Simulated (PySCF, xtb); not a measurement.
Ge(Me)(SH)3 (CH₆GeS₃), SMILES [CH3][Ge]([SH])([SH])[SH]. The values are those of a single conformer.

Harmonic wavenumbers (cm⁻¹) from GFN2-xTB in xtb 6.7.1 at its own minimum, in rising order: 63, 77, 99, 109, 119, 130, 137, 138, 157, 323, 356, 369, 540, 656, 662, 679, 764, 774, 1283, 1428, 1431, 2436, 2438, 2456, 3018, 3027, 3033.

Problem. What does PBE-D3(BJ)/def2-SVP (PySCF) give at its own minimum? (The exact figures need the calculation; the answer reports its results.)

Solution. 77, 103, 109, 118, 140, 153, 160, 211, 239, 349, 387, 394, 590, 663, 696, 708, 785, 798, 1197, 1377, 1377, 2612, 2620, 2623, 2991, 3105, 3112. Paired by order, the mean absolute difference is 53 cm⁻¹ and the zero-point energies are 38.2 and 39.6 kcal/mol.
